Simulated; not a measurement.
Reactions of BClH$_{4}$SSi (`S[SiH2]BCl`).

Computed with an electronic-structure code on PBE0-D4/def2-TZVP structures; ΔE is electronic, products minus reactants. CCSD(T)/CBS is the MP2 limit (def2-TZVPP, def2-QZVPP) plus CCSD(T) − MP2 in def2-TZVPP, frozen cores. This one scheme is used for every species. DFT in def2-TZVPP. B3LYP here is the variant with VWN-RPA as its local correlation; programs differ in this. Elements past krypton have def2 core potentials. For Ga, Te outer-core shells are correlated without core-valence functions, which leaves a few kJ/mol of doubt a bond. Scalar relativity is left out up to krypton. Each species was taken in one conformer, which may not be the lowest. Close contacts that the SMILES don't draw, and that count in the energies: Cl···B 2.14 Å in `S[SiH2]BCCl`.

```csv
reaction,CCSD(T)/CBS(def2) (kJ/mol)
`S[SiH2]BCl` + `[OH][AlH][O]CF` → `FCOB[SiH2]S` + `[OH][AlH][Cl]`,?
`S[SiH2]BCl` + `C=C[NH][GaH2]` → `C=CN[SiH2]S` + `Cl[BH][GaH2]`,?
`S[SiH2]BCl` + `OCF` → `FCO[SiH2]BCl` + H₂S,?
`S[SiH2]BCl` + `NCC[SiH2]N` → `N[SiH2]CBCl` + `NC[SiH2]S`,-79
`S[SiH2]BCl` + CH₄ → `C[SiH2]BCl` + H₂S,64
`S[SiH2]BCl` + `OBCCl` → `S[SiH2]BCCl` + `OBCl`,-5
`S[SiH2]BCl` + `CO[SiH](O)F` → `O[SiH](F)[SiH2]S` + `COBCl`,-33
`S[SiH2]BCl` + H₂Te → `ClB[TeH]` + `[SiH3]S`,-82
`S[SiH2]BCl` + `CCCBO` → `CB[SiH2]S` + `OBCCCl`,101
`S[SiH2]BCl` + `C=C=C(O)CO` → `C=C=C(O)[SiH2]S` + `OCBCl`,-46
```

Problem. Fill in the missing values. (An estimate is asked.)

Solution. The calculation gave: `S[SiH2]BCl` + `[OH][AlH][O]CF` → `FCOB[SiH2]S` + `[OH][AlH][Cl]`: -60.1 kJ/mol; `S[SiH2]BCl` + `C=C[NH][GaH2]` → `C=CN[SiH2]S` + `Cl[BH][GaH2]`: +2.7 kJ/mol; `S[SiH2]BCl` + `OCF` → `FCO[SiH2]BCl` + H₂S: -23.0 kJ/mol.

Largest T1 diagnostic: 0.014, for `C=C[NH][GaH2]`.

Wall-clock times of runs on species here (3 to 15 atoms): PBE0-D4/def2-TZVPP single point (30 runs), 0.25 to 5.5 s each on 2 to 4 threads, plus one NVIDIA H100 GPU for one of the runs; PBE0-D4/def2-TZVP vibrational analysis (19 runs), 1.5 s to 3.3 min each on 2 to 4 threads. They ran on various AMD EPYC, Arm Neoverse and Intel Xeon processors (where recorded). Some hosts and some GPUs were shared, and the program was a development build.
